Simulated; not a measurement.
The numbers below are computed, except where a source is named.
All-electron atom: Ra LXIX in [Ar] 3d2.

Level of theory: scalar-relativistic Kohn-Sham, PBE, spin-unpolarised, spherical densities, point nucleus (a radial shooting solver on a logarithmic mesh with Libxc functionals).

Energy parts (Ry):
| part | energy |
|---|---|
| total | -39583.7205 |
| kinetic | 47212.3443 |
| electron-nucleus | -90560.4297 |
| Hartree | 4236.7810 |
| exchange-correlation | -472.4161 |

Orbitals (lengths in bohr, moments of r in powers of bohr; <r^-3> diverges for s and p1/2; r(max) is where P^2 peaks):
| orbital | occ. | eigenvalue (Ry) | r(max) | <r^-3> |
|---|---|---|---|---|
| 1s | 2 | -8059.676 | 0.008770 | - |
| 2s | 2 | -1796.046 | 0.05146 | - |
| 2p | 6 | -1575.119 | 0.04346 | 40000 |
| 3s | 2 | -693.2066 | 0.1413 | - |
| 3p | 6 | -629.6420 | 0.1416 | 10920 |
| 3d | 2 | -580.4274 | 0.1136 | 1294 |

The highest occupied level is 3d at -7897.1 eV. For comparison, the ionisation energy in NIST's Atomic Spectra Database is 8080 eV (theoretical). In exact Kohn-Sham theory the highest level is minus the ionisation energy, but local and semilocal functionals leave it too shallow, through self-interaction and a potential that decays too fast; potentials with the right tail come closer. The density falls to 0.001 e/bohr^3 at r = 0.49 bohr.

Beside tabulated values, note that spin-unpolarised runs miss the spin-polarisation part of the exchange energy of open shells, and scalar-relativistic runs lack spin-orbit coupling.

Run time: the calculation behind this took 0.08 s of wall time on one thread (processor not recorded).
